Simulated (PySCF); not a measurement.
Species: CH₄ClNSi.
SMILES: `C=N[SiH2]Cl`

Method: EOM-IP-CCSD/aug-cc-pVDZ in PySCF, restricted Hartree–Fock reference, frozen core, non-relativistic, gas phase, PBE0-D3(BJ)/def2-SVP geometry.

Hartree–Fock orbital energies give these Koopmans values (eV): HOMO 11.04, HOMO-1 12.14, HOMO-2 12.45, HOMO-3 12.84, HOMO-4 14.23, HOMO-5 14.72, HOMO-6 16.58, HOMO-7 17.67.

Task: What vertical ionisation energies does EOM-IP-CCSD give?

Result: 
| leading hole (HF orbital) | Koopmans (eV) | EOM-IP-CCSD (eV) | change (eV) | one-hole share |
| --- | --- | --- | --- | --- |
| HOMO | 11.04 | 9.71 | -1.33 | 0.94 |
| HOMO-1 | 12.14 | 11.41 | -0.73 | 0.95 |
| HOMO-2 | 12.45 | 11.75 | -0.70 | 0.95 |
| HOMO-3 | 12.84 | 12.36 | -0.48 | 0.95 |
| HOMO-4 | 14.23 | 13.37 | -0.86 | 0.94 |
| HOMO-5 | 14.72 | 13.98 | -0.74 | 0.94 |
| HOMO-6 | 16.58 | 15.04 | -1.54 | 0.93 |
| HOMO-7 | 17.67 | 16.14 | -1.53 | 0.92 |

Task: Does the order of the lines follow the orbital energies?

Result: Yes, no two lines change places. The corrections run from -1.54 to -0.48 eV, with a mean of -0.99 eV over the 8 lines; no line lies above its Koopmans value.

Task: At what kinetic energies would He II light (40.81 eV) eject these electrons?

Result: 31.10 eV (HOMO), 29.40 eV (HOMO-1), 29.06 eV (HOMO-2), 28.45 eV (HOMO-3), 27.44 eV (HOMO-4), 26.83 eV (HOMO-5), 25.77 eV (HOMO-6), 24.67 eV (HOMO-7).

Task: What total energy has the lowest final state, and which wavelength reaches it?

Result: E(CCSD) + ionisation energy = -843.73494 + 0.35668 = -843.37826 Eh, at the geometry of the initial state. The threshold wavelength is 1239.84 eV nm/9.71 eV = 127.7 nm.

One root was sought for each valence orbital with −ε under 21 eV, eight at most, so deeper holes and satellites are missing; no vibrational structure.

Conformer computed: `[CH2:1]=[N:2][SiH2:3][Cl:4]`: C1–N2–Si3–Cl4 -115°.

One conformer stands for the species.

The PySCF run behind this (8 atoms in its input) took 2.1 min (wall time) on one thread of Arm Neoverse V1, with a peak memory of 1.9 GiB. The host was shared with other jobs.
